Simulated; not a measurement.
`O=C1C[SiH]1[SiH3]`, relaxed with RKS PBE0-D4/def2-TZVP from a PBE-D4/def2-SVP geometry. The force threshold is 0.005 eV/Å; the program also tests the step.

Total charge 0; spin multiplicity 1.

Start:

```xyz
11

O     0.601    2.757    0.090
C     0.660    1.643   -0.360
C     1.597    0.496   -0.413
Si   -0.246   -0.021   -0.810
Si   -1.463   -1.099    0.868
H     2.236    0.266    0.463
H     2.159    0.449   -1.368
H    -0.369   -0.532   -2.219
H    -1.098   -0.449    2.175
H    -2.940   -0.942    0.630
H    -1.138   -2.568    0.944
```

Problem. How much energy does the relaxation release, and in how many steps? (An estimate is asked.)

Solution. The program gave: 6.84 kJ/mol, in 24 steps, 1 of them rejected.

Problem. Which bonds change most? (An estimate is asked.)

Solution. Computed: C2–Si4 from 1.947 to 1.892 Å; C3–Si4 from 1.955 to 1.911 Å; C3–H7 from 1.110 to 1.089 Å; Si5–H11 from 1.507 to 1.487 Å.

Problem. Give the relaxed structure. (Estimate.)

Solution. The program gave:
```xyz
11

O     0.685    2.832   -0.389
C     0.625    1.645   -0.436
C     1.561    0.482   -0.374
Si   -0.245   -0.003   -0.766
Si   -1.411   -1.153    0.884
H     1.913    0.242    0.630
H     2.361    0.460   -1.113
H    -0.531   -0.335   -2.185
H    -0.921   -0.664    2.199
H    -2.867   -0.888    0.763
H    -1.171   -2.618    0.787
```

Wall times of runs on this molecule (11 atoms): PBE0-D4/def2-SVP single point, 1.1 s; PBE0-D4/def2-TZVP relaxation, 78 s; PBE0-D4/def2-TZVP vibrational analysis, 2.8 min. They ran on 4 threads of Arm Neoverse V2 (where recorded). Some hosts were shared, and the program was a development build.
